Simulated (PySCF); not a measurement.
# Frontier orbitals and the lowest excitations

Species: Cu(C2H4)F, C₂H₄CuF (singlet state).
Geometry (PBE0-D3(BJ)/def2-SVP, Å), atoms numbered from 1 in this order:
```xyz
8
C2H4CuF angstrom
Cu    -0.005   -0.001   -1.259
C     -0.388    0.566    0.638
C      0.392   -0.566    0.638
H      0.056    1.562    0.743
H     -1.476    0.506    0.756
H     -0.051   -1.561    0.754
H      1.481   -0.505    0.741
F     -0.008   -0.002   -3.011
```

Computed with TDDFT PBE0/def2-SVPD, vertical, gas phase, core orbitals frozen in the response in PySCF.

Kohn–Sham orbitals with the atoms that hold most of them (Löwdin shares over 4%, at most four atoms; ? is withheld):

```json
{"orbital": "HOMO-3", "ε (eV)": "-8.97", "atoms": "Cu1 91%"}
{"orbital": "HOMO-2", "ε (eV)": "-8.10", "atoms": "F8 55%, Cu1 36%"}
{"orbital": "HOMO-1", "ε (eV)": "-7.93", "atoms": "?"}
{"orbital": "HOMO", "ε (eV)": "?", "atoms": "Cu1 66%, F8 27%"}
{"orbital": "LUMO", "ε (eV)": "-1.97", "atoms": "?"}
{"orbital": "LUMO+1", "ε (eV)": "-0.12", "atoms": "Cu1 56%, C3 11%, C2 11%, H7 5%"}
{"orbital": "LUMO+2", "ε (eV)": "0.52", "atoms": "Cu1 67%, F8 5%, C2 5%, C3 5%"}
```

(1) Which atoms hold the HOMO-1, and with what shares?

(2) Give the leading atoms of the LUMO.

(3) What is the HOMO energy, and the HOMO–LUMO gap?

Answers

(1) F8 (bonded to Cu) 52%; Cu1 (bonded to 2 C and F) 46%.

(2) C3 (bonded to C, Cu and 2 H) 29%; C2 (bonded to C, Cu and 2 H) 29%; Cu1 (bonded to 2 C and F) 22%; H7 (bonded to C) 4%. By element: carbon 58%, copper 22%, hydrogen 4% or more.

(3) ε(HOMO) = -7.75 eV; the gap is 5.78 eV (0.2123 hartree).

Task: The HOMO–LUMO gap is 5.78 eV. Where does the response calculation put the lowest singlet, and from which orbitals?

Result: S1 is at 3.77 eV (f = 0.014), 2.01 eV below the gap, made of HOMO→LUMO (98%). Without the coupling terms of the response equations the lowest excitation would equal the gap.

Task: Give energy, strength and leading configuration of S1, S2, S5 and S6, and follow the Löwdin shares of the leading atoms from the occupied to the empty orbital.

Result: 
- S1 (3.77 eV, f 0.014), HOMO→LUMO (98%): Cu1 66% → 22%, F8 27% → at most 4%, C3 at most 4% → 29%, C2 at most 4% → 29%; the Löwdin share of copper is 66% in HOMO and 22% in LUMO
- S2 (4.04 eV, f 0.0000), HOMO-1→LUMO (94%): F8 52% → at most 4%, Cu1 46% → 22%, C3 at most 3% → 29%, C2 at most 3% → 29%; the Löwdin share of copper is 46% in HOMO-1 and 22% in LUMO
- S5 (5.17 eV, f 0.120), HOMO-2→LUMO (86%): F8 55% → at most 4%, Cu1 36% → 22%, C3 at most 4% → 29%, C2 at most 4% → 29%; the Löwdin share of copper is 36% in HOMO-2 and 22% in LUMO
- S6 (6.23 eV, f 0.0028), HOMO-1→LUMO+1 (87%): F8 52% → at most 5%, Cu1 46% → 56%, C3 at most 3% → 11%; the Löwdin share of copper is 46% in HOMO-1 and 56% in LUMO+1

The TDDFT PBE0/def2-SVPD run behind this (8 atoms in its input) needed 16 s (wall time) on one thread (processor not recorded).
